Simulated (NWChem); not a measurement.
|  | SMILES | formula | geometry optimised at |
|---|---|---|---|
| A | O=C(C)C1CC1 | C5H8O | PBE0/def2-SVP |
| B | [F][Ba][F] | BaF2 | PBE-D3(BJ)/def2-SVP |
| C | C1COCOC1 | C4H8O2 | PBE0/def2-SVP |
| D | [CH3][Bi]([CH3])[CH3] | C3H9Bi | PBE0/def2-SVP |

### Question
Rank by dipole moment, lowest first, as NWChem gives it at B3LYP/def2-SVP; def2 core potentials past Kr. Flexible species stand in one conformer each, which need not be the lowest.

### Answer
D (0.24 D), C (1.90 D), A (2.71 D), B (7.33 D)
